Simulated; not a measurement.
Species: U+. Configuration: [Rn] 5f3 7s2. Method: scalar-relativistic Kohn-Sham, PBE, spin-polarised, spherical densities, finite nucleus; open shells are filled with parallel spins first (spin-orbit coupling, left out, can overturn this in heavy ions); Fermi nuclear charge, rms radius 5.8571 fm; computed with a radial shooting solver on a logarithmic mesh with Libxc functionals.

Normalised radial functions P(r) = r R(r), r in bohr:

```
   r/bohr * 5f up (the largest magnitude, 0.862, reaches the edge; | marks zero)
 0.003125                             *
  0.00501                             *
 0.008097                             *
  0.01298                             *
  0.02098                             *
  0.03363                             *
  0.05392                             |*
  0.08714                             |   *
   0.1397                             |        *
   0.2258                             |            *
   0.3619                             |      *
   0.5849                *            |
   0.9377  *                          |
    1.503     *                       |
     2.43                 *           |
    3.895                         *   |
    6.295                             *
    10.09                             *
```

5f up: eigenvalue -11.359 eV, 1 radial node at r = 0.438 bohr, <r> = 1.44 bohr, 90 % of the charge inside 2.34 bohr.

Time and hardware: the run behind this took 0.33 s of wall time on one thread (processor not recorded).
